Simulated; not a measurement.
Reactions of CH$_{3}$BClNO (`N=CB(O)Cl`).

Calculated with an electronic-structure code (gas phase, PBE0-D4/def2-TZVP geometries, no zero-point term in ΔE). CCSD(T)/CBS adds triple-zeta CCSD(T) − MP2 to the extrapolated MP2 energy (def2 sets, frozen cores). This one scheme is used for every species. Functionals use def2-TZVPP. Each species was taken in one conformer, which may not be the lowest.

```tsv
reaction	HF/CBS(def2) (kcal/mol)	ωB97X-V (kcal/mol)	PBE-D4 (kcal/mol)	B97M-V (kcal/mol)
`N=CB(O)Cl` + H₂S → `OB(S)Cl` + `C=N`	-12.4	-12.4	-12.8	-12.9
`N=CB(O)Cl` + NH₃ → `NB(O)Cl` + `C=N`	-27.2	-23.7	-22.0	-22.9
`N=CB(O)Cl` + `BO` → `BOC=N` + `OBCl`	5.2	7.6	8.5	9.1
`N=CB(O)Cl` + `C#CO` → `C#COC=N` + `OBCl`	4.7	4.5	3.8	5.0
`N=CB(O)Cl` + `BS` → `BSB(O)Cl` + `C=N`	-6.1	-6.3	-6.3	-6.5
```

(1) Give the CCSD(T)/CBS values in the same order. (Estimate.)

Largest T1 diagnostic: 0.015, for `BOC=N`.

Answers

(1) Computed: -12.2, -22.9, 9.9, 6.0, -6.6 kcal/mol.

Wall-clock times of runs on species here: PBE0-D4/def2-TZVP vibrational analysis (13 runs), 2.9 s to 2.1 min each. They ran on 2 to 4 threads of various AMD EPYC, Arm Neoverse and Intel Xeon processors (where recorded). Some shared hosts; development build.
